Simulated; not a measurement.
Reactions of `[CH3][GeH]([F])[CH2]F`.

Calculated with an electronic-structure code (gas phase, PBE0-D4/def2-TZVP geometries, no zero-point term in ΔE). CCSD(T)/CBS is the MP2 limit (def2-TZVPP, def2-QZVPP) plus CCSD(T) − MP2 in def2-TZVPP, frozen cores. This one scheme is used for every species. Elements past krypton have def2 core potentials. For Ge, Se, Sn outer-core shells are correlated without core-valence functions, which leaves a few kJ/mol of doubt a bond. Scalar relativity is left out up to krypton. Each species was taken in one conformer, which may not be the lowest.

Q: Order these by ΔE at CCSD(T)/CBS, lowest first. (Best estimate.)
A. `[CH3][GeH]([F])[CH2]F` + `[SeH][SnH3]` → `[CH3][GeH]([F])[SeH]` + `F[CH2][SnH3]`
B. `[CH3][GeH]([F])[CH2]F` + `C=N` → `C=NCF` + `[CH3][GeH2][F]`
C. `[CH3][GeH]([F])[CH2]F` + `C#C[SiH]([SiH3])Cl` → `F[CH2][GeH]([F])[SiH3]` + `C#C[SiH](C)Cl`
D. `[CH3][GeH]([F])[CH2]F` + NH₃ → `[CH3][GeH]([NH2])[F]` + `CF`

A: D (-50.4 kJ/mol), C (-23.7 kJ/mol), B (-0.9 kJ/mol), A (+24.6 kJ/mol).

Largest T1 diagnostic: 0.013, for `F[CH2][SnH3]`.

Wall times of runs on species here: PBE0-D4/def2-TZVP vibrational analysis (10 runs), 7.5 s to 3 min each. They ran on 2 to 4 threads of various AMD EPYC, Arm Neoverse and Intel Xeon processors (where recorded). Some shared hosts; development build.
